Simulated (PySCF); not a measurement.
Cost against size for one kind of job: PBE0-D3(BJ)/def2-SVP geometry optimisation, gas phase in PySCF; work: geometry optimisation from a GFN2-xTB start. Hardware: an Arm Neoverse V1 with one thread, no GPU, on a shared host. Other jobs ran on the host; a repeat could differ by tens of per cent or more.

```
            species (SMILES)  atoms  electrons  basis functions  SCF cycles  gradient evaluations  wall time
                     [F][Ga]      2         40               46          17                     3      2.0 s
                CS(=O)(=O)Cl      8         58               93          41                     6       17 s
                Fc1ccc[cH-]1     10         44              104          37                     6          ?
              [AsH2]CC[AsH2]     12         86              132          25                     4          ?
     FC(F)[C@@]12CC[C@@H]1C2     16         62              152          77                    13    2.0 min
            C=CP(=O)(C=C)C=C     17         68              161          36                     5       58 s
N#C[C@H]1C[Si@@H](O[SiH3])C1     17         76              165         106                    15    3.8 min
```

Estimate the withheld figures.

`Fc1ccc[cH-]1`: 20 s; `[AsH2]CC[AsH2]`: 33 s.

With all rows, how does the wall time grow with the number of basis functions N?

A straight line through log(time) against log(N) has slope 3.2 between N = 46 and 165, and the rows scatter about it by a factor of about 1.7 (standard error of the fit). This is a fit to these rows, whose iteration counts differ, not the method's formal scaling.

Which species took longest, and how many times the shortest run?

`N#C[C@H]1C[Si@@H](O[SiH3])C1`, at 3.8 min: about 110 times the shortest (2.0 s).
